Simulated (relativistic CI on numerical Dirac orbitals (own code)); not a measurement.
**Slater and spin-orbit integrals, Bk⁷⁸⁺**

Computed by Dirac-Coulomb-Breit CI, separate exchange-only KLI orbitals for each configuration, a model potential for QED, unscaled Slater integrals (own radial code, finite nucleus).

Slater integrals F^k, G^k are unscaled and averaged over j, outside the closed core [Ne]; ζ comes from projecting the Hamiltonian with its Breit term on Σ l·s of the shell.

- 3s²3p⁶3d: ζ(3d) = 874390 cm⁻¹; <r>(3d) = 0.1189, <r^2>(3d) = 0.01633 (bohr units).
- 3s²3p⁵3d²: ζ(3p) = 7.0953e+06, F^2(3d,3d) = 860920, F^4(3d,3d) = 556900, F^2(3p,3d) = 742870, G^1(3p,3d) = 780650, G^3(3p,3d) = 522590, ζ(3d) = 869860 cm⁻¹; <r>(3p) = 0.1311, <r^2>(3p) = 0.02007, <r>(3d) = 0.119, <r^2>(3d) = 0.01636 (bohr units).
- 3s3p⁶3d²: F^2(3d,3d) = 860730, F^4(3d,3d) = 556770, G^2(3s,3d) = 636690, ζ(3d) = 872970 cm⁻¹; <r>(3s) = 0.1291, <r^2>(3s) = 0.0192, <r>(3d) = 0.119, <r^2>(3d) = 0.01636 (bohr units).

Question: Give the Racah parameters of the d shell in 3s²3p⁵3d².

Answer: B = F²/49 − 5F⁴/441 = 11256 cm⁻¹ and C = 35F⁴/441 = 44199 cm⁻¹.

Averages of the first 10 configurations, taken without configuration mixing, which lowers the lowest level and can move excited configurations by several eV; other configurations of the list can lie among them:

| Configuration | Parity | States | Average energy above the lowest level (eV) |
| --- | --- | --- | --- |
| 3s²3p⁶3d | even | 10 | 163.8 |
| 3s²3p⁵3d² | odd | 270 | 1152.2 |
| 3s3p⁶3d² | even | 90 | 2377.3 |
| 3s²3p⁶4s | even | 2 | 3951.4 |
| 3s²3p⁶4p | odd | 6 | 4426.7 |
| 3s²3p⁶4d | even | 10 | 4830.2 |
| 3s²3p⁵3d4s | odd | 120 | 4925.7 |
| 3s²3p⁶4f | odd | 14 | 5041.0 |
| 3s²3p⁵3d4p | even | 360 | 5401.6 |
| 3p⁶3d³ | even | 120 | 4607.3 |

The run behind this took 1.2 s on one thread of Intel Xeon Platinum 8259CL (Skylake/Cascade Lake). The host was shared, so the time is rough.
